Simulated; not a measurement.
CH₆InNO (`N[CH](O)[InH2]`). The species carries charge 0 and has multiplicity 1. In takes the def2 core potential.

```xyz
10

N    -0.7787    0.6599   -1.0065
C    -0.3774    0.2098    0.2896
O     0.4676    1.1026    1.0241
In    0.8157   -1.6102    0.1087
H     0.0134    0.8922   -1.5915
H    -1.4060    1.4580   -0.9817
H    -1.2882    0.0118    0.8647
H    -0.0404    1.8787    1.2882
H     2.0697   -1.6017   -1.0843
H     0.5244   -3.0011    1.0888
```

Task: What are the harmonic wavenumbers in cm⁻¹ at PBE0-D4/def2-TZVP (finite differences of forces, unscaled)? (Estimate.)

Result: The calculation gave: 85, 136, 193, 274, 328, 410, 491, 524, 557, 598, 788, 979, 1072, 1120, 1194, 1356, 1393, 1664, 1792, 1804, 3043, 3489, 3598, 3778.

Task: Is this a minimum?

Result: Yes, all 24 modes are real.

Task: Give the ideal-gas thermochemistry at 298.15 K and 1 bar (rigid rotor, harmonic oscillator; point group C1, symmetry number 1).

Result: Zero-point energy 183.4 kJ/mol; H(298) − E = 204.2 kJ/mol; entropy 348.4 J/(mol·K), of which translation 172.4, rotation 111.6, vibration 64.4; G(298) − E = 100.3 kJ/mol. Modes under 100 cm⁻¹ are hindered rotations or soft bends, so the harmonic entropy is rough.

Wall times of runs on this molecule (10 atoms): PBE0-D4/def2-TZVP relaxation, 1.7 min; PBE0-D4/def2-TZVP vibrational analysis, 2.4 min. They ran on 4 threads of AMD EPYC 7R13. The hosts were shared, so the times are rough. The program was a development build.
